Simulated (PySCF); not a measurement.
## What settings do to a single point of [TaH3(C2H4)]+

The sound run of [TaH3(C2H4)]+ (doublet) uses PySCF 2.14.0, UKS B3LYP, Ta def2-SVP with ECP60, H def2-SVP, C def2-SVP; non-relativistic Hamiltonian with scalar-relativistic core potentials where named; density fitting; no spin-orbit coupling, grid (50, 194), threshold 1e-8 Eh and 55 cycles, at the relaxed geometry:

```xyz
10

Ta    0.1857    0.2114    0.0000
H     1.0477    2.2411    0.0000
H     0.2794    2.4222    0.0000
H    -1.3252    1.0941    0.0000
C    -0.0104   -1.6829    0.7805
C    -0.0104   -1.6829   -0.7805
H    -0.9532   -1.9914    1.2595
H     0.8722   -2.1568    1.2447
H    -0.9532   -1.9914   -1.2595
H     0.8722   -2.1568   -1.2447
```

There Ta1 has a Mulliken charge of 0.89 e and the dipole about the centre of mass is 1.58 D. Each run below changes one thing and starts from free metal ions and neutral atoms unless it says otherwise; with 55 cycles, smearing, a level shift and second-order steps follow where DIIS fails, and their cycles count. Energy shifts count from the sound run.

| change | outcome | cycles | energy shift (eV) | largest force component (eV/Å) | charge on Ta1 (e) | dipole about the centre of mass (D) |
| --- | --- | --- | --- | --- | --- | --- |
| grid (40, 110) | converged | 14 | 0.0002 | 0.02 | 0.89 | 1.58 |
| cycle limit 8 | not converged | 8 | – | – | – | – |
| threshold 1e-06 | converged | 12 | 0.0000 | 0.02 | 0.89 | 1.58 |
| start from a density of up to 30 smeared cycles (not counted) | converged | 12 | 0.0000 | 0.02 | 0.89 | 1.58 |

How does the run with this change end: spin (2S) set to 4, limit 76 cycles?

outcome refused.

Started from ions, an open shell can land on another state than the sound run's, and that then enters the shifts.

Forces carry noise of the integration grid, about 0.01 to 0.03 eV/Å.

On relaxing from the template, bonds within or between ligands changed, so the formula names the start rather than the bonding at the end. Open shells may have lower solutions than the one found.

Run times: 6 of the runs behind this (PySCF; inputs of 10 atoms; 1 unconverged or failed) lasted 2.1 to 56 s of wall time each (median 5.2 s), on 2 threads of Arm Neoverse V1. The hosts were shared, so the times are rough.
